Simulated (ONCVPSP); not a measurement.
**Building the ONCV potential for polonium (PBE, scalar-relativistic).**

- Element: polonium (Po)
- Generator: ONCVPSP 4.0.1
- Type: optimised norm-conserving Vanderbilt (ONCV)
- Functional: PBE
- Relativity: scalar-relativistic
- Frozen core: [Kr] 4d10 4f14
- Valence charge: 24
- Reference configuration: 5s2 5p6 5d10 6s2 6p4
- Partial waves: 5s+6s: rc 1.25 bohr, ncon 3, nbas 7, qcut 8.3 1/bohr, 2 projectors; 5p+6p: rc 1.45 bohr, ncon 4, nbas 8, qcut 10.2 1/bohr, 2 projectors; 5d: rc 1.85 bohr, ncon 4, nbas 8, qcut 9.6 1/bohr, 2 projectors, debl 0.8 Ha
- Local potential: polynomial inside 0.85 bohr (lpopt 5, dvloc0 3 Ha)
- Core correction: none

In the d channel the program set the typed energies aside and used -1.221, 0.250 Ha.

- Cutoffs needed: 32 Ha and 44 Ha (the cutoffs (Ha) at which the residual kinetic energy of the hardest occupied pseudo-wave falls to 1 and 0.1 mHa per electron)
- Ghost test: no bound ghost flagged; GHOST(+) flagged for s at 29.4 eV, p at 309.3 eV
- Largest excitation error: -24 meV (all-electron minus pseudo) for 5s2 5p6 5d10 6s2 6p1, out of 4 test configurations

Run time: the ONCVPSP run behind this needed 4.2 s (wall time) on one thread (processor not recorded).
